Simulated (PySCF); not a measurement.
A PySCF script (with the pyscf-properties extension) for the NMR shieldings of `InChI=1S/C3H7AsO2/c1-6-3(5)2-4/h2,4H2,1H3`, on a PBE0-D3(BJ)/def2-SVP geometry:

```python
import basis_set_exchange as bse
import numpy as np
from pyscf import gto, scf
from pyscf.prop import nmr

atoms = """
C     2.462204   -0.289335   -0.141227
O     1.122425   -0.747935   -0.214990
C     0.182520    0.144390    0.110281
O     0.433434    1.273683    0.446578
C    -1.199085   -0.432856   -0.005490
As   -2.524042    0.785118    0.825613
H     3.097929   -1.159407   -0.340963
H     2.648701    0.495665   -0.889605
H     2.679180    0.125098    0.854019
H    -1.417876   -0.617927   -1.067592
H    -1.230099   -1.412645    0.494554
H    -3.719044    0.031184    0.240141
H    -2.525693    1.787506   -0.321209
"""
names = dict.fromkeys(["C", "O", "As", "H"], "pcSseg-2")
basis = {el: gto.basis.parse(bse.get_basis(n, elements=[el], fmt="nwchem")) for el, n in names.items()}
mol = gto.M(atom=atoms, basis=basis, charge=0, verbose=0)
mf = scf.RHF(mol)
mf.conv_tol = 1e-9
mf.kernel()

calc = nmr.RHF(mf)   # GIAO
C = mf.mo_coeff
Co = C[:, mf.mo_occ > 0]
resp = mf.gen_response(singlet=True, hermi=2)
def vind(x):   # induced exchange potential for any number of trial vectors
    d = np.einsum("pi,xij,qj->xpq", C, 2 * x.reshape(-1, C.shape[1], Co.shape[1]), Co, optimize=True)
    return np.einsum("xpq,pi,qj->xij", resp(d - d.transpose(0, 2, 1)), C, Co, optimize=True).ravel()
mo1, _ = nmr.rhf.solve_mo1(calc, with_cphf=vind)
sigma = calc.kernel(mo1)
for i, s in enumerate(sigma):   # ppm
    print("%2d %-2s %9.2f" % (i, mol.atom_pure_symbol(i), np.trace(s) / 3))
```

Task: What are the results?

Result: 
```
 0 C     140.90
 1 O     182.99
 2 C       8.11
 3 O     -92.49
 4 C     172.26
 5 As   1807.94
 6 H      28.34
 7 H      28.25
 8 H      27.95
 9 H      28.91
10 H      29.82
11 H      28.76
12 H      28.39
```

These numbers come from an equivalent density-fitted implementation of the same equations, which agrees with the script to about 0.01 ppm for H and up to a few tenths of a ppm for heavy atoms, so last digits may differ.

Task: Turn these shieldings into chemical shifts. Referencing at the same level of theory: $^{13}$C (σref 191.47), $^{1}$H (σref 31.68) vs TMS; $^{17}$O (σref 326.33) vs H2O; AsH3 for $^{75}$As (σref 1971.27).

Result: Averaging equivalent atoms: C 2: 183.4; C 0: 50.6; C 4: 19.2; O 3: 418.8; O 1: 143.3; As 5: 163; H 6/7/8: 3.50; H 11/12: 3.11; H 9/10: 2.32 ppm. Unscaled 17O shifts of doubly bonded oxygen tend to come out too high, by tens of ppm or more. Experimental scales use liquid or dissolved standards, which lie at an offset from isolated H2O (liquid H2O: subtract about 36 ppm).

Relativistic effects, spin–orbit coupling among them, are left out; they matter for As and for the light atoms bonded to it.

Size and cost of the density-fitted run: 341 basis functions, 43 s wall time on 1 thread of an Arm Neoverse V1, shared host; peak memory 1.4 GiB.
